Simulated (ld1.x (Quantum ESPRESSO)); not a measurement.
## Pseudopotential generation for Cr (Z = 24): TM, PBE, fully relativistic.

```
Element                 : chromium (Cr)
Generator               : ld1.x (Quantum ESPRESSO) 7.5
Type                    : norm-conserving Troullier–Martins (Kleinman–Bylander form)
Functional              : PBE
Relativity              : fully relativistic
Frozen core             : [Ne] 3s2
Valence charge          : 12
Reference configuration : 3p6 3d5 4s0.5 4p0 (charge +0.5)
Partial waves           : 4s (bound): rc 1.95 bohr; 3p (bound): rc 1.05 bohr; 3d (bound): rc 1.35 bohr
Local potential         : all-electron potential smoothed inside 1.90 bohr (lloc = -1)
Core correction         : Bessel-smoothed model core, default radius (core density twice the valence density)
```

Open shells are filled in proportion to 2j + 1 (rel_dist='average').

All-electron outer shells of the reference configuration (PBE, scalar-relativistic, ld1.x):

```csv
shell,level (eV),outermost node (bohr),outermost maximum (bohr)
3s,-77.28,0.36,0.78
3p,-48.75,0.33,0.80
4s,-6.86,1.12,2.68
3d,-6.21,–,0.84
4p,-3.36,1.24,3.52
```

**Question.** Does the generator finish with these settings?

**Answer.** Yes, a potential is produced.

**Question.** Estimate the cutoffs (Ry, on a coarse ladder) from which the occupation-weighted sum of valence levels, in a spherical-Bessel basis at the reference potential, stays within 10 and 1 mRy of its value at 400 Ry.

**Answer.** 110 Ry and 180 Ry.

**Question.** Does the potential have ghost states?

**Answer.** Ghost state, extra bound levels that the all-electron valence spectrum of the same l lacks: s at -0.65 eV. A true bound ghost makes a file unfit for plane-wave use. The logarithmic derivative shows an extra or strongly shifted pseudo pole above the reference energy (s near -0.05 Ry).

**Question.** Tests: 3p6 3d5 4s1 4p0; 3p6 3d5 4s0 4p0; 3p6 3d4 4s0 4p0; 3p6 3d6 4s0 4p0; 3p6 3d4 4s2 4p0; 3p6 3d2 4s0 4p0; 3p6 3d3 4s0 4p0. Which has the largest error in its energy relative to the reference configuration, and how large is it?

**Answer.** 3p6 3d2 4s0 4p0, with -452 meV (all-electron minus pseudo) on +99.35 eV.

Timing: the calculation behind this took 1.4 s (wall time) on one thread (processor not recorded).
